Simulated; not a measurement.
Reactions of GeH₈SSi₂, SMILES `[SiH3][SiH2][S][GeH3]`.

Program: an electronic-structure code. Geometries: PBE0-D4/def2-TZVP. ΔE: electronic, gas phase. CBS: MP2 limit from def2 TZ/QZ plus the TZ coupled-cluster correction, frozen cores. This one scheme is used for every species. Open shells (•) are unrestricted, without spin–orbit coupling. For Ge outer-core shells are correlated without core-valence functions, which leaves a few kJ/mol of doubt a bond. Scalar relativity is left out up to krypton. One conformer a species, not always the lowest.

Question: Order these by ΔE at CCSD(T)/CBS, lowest first. (Estimate.)
A. `[SiH3][SiH2][S][GeH3]` + H₂O → `O[SiH2][SiH3]` + `[SH][GeH3]`
B. `[SiH3][SiH2][S][GeH3]` + `C[O][Al]([OH])[OH]` → `C[O][Al]([OH])[O][SiH3]` + `[SiH3][S][GeH3]`
C. `[SiH3][SiH2][S][GeH3]` + `OBF` → `FB[O][GeH3]` + `[SiH3][SiH2]S`
D. `[SiH3][SiH2][S][GeH3]` → `[SiH3][SiH2]S` + `[GeH2]`
E. `[SiH3][SiH2][S][GeH3]` → `[SiH3]`• + `[SiH2][S][GeH3]`•
F. `[SiH3][SiH2][S][GeH3]` + `N=C1O[SiH2]1` → `[GeH3]/[N]=C1\O[SiH2]1` + `[SiH3][SiH2]S`
G. `[SiH3][SiH2][S][GeH3]` + NH₃ → `N[SiH2][S][GeH3]` + SiH₄

Answer: B (-104.6 kJ/mol), G (-52.4 kJ/mol), A (-8.0 kJ/mol), C (+28.8 kJ/mol), F (+39.9 kJ/mol), D (+222.3 kJ/mol), E (+328.1 kJ/mol).

Largest T1 diagnostic: 0.017, for `N=C1O[SiH2]1`.

Wall-clock times of runs on species here: PBE0-D4/def2-TZVP vibrational analysis (17 runs), 0.8 s to 6.4 min each. They ran on 2 to 4 threads of various AMD EPYC and Arm Neoverse processors (where recorded), plus one NVIDIA H100 GPU for one of the runs. Some shared hosts and GPUs; development build.
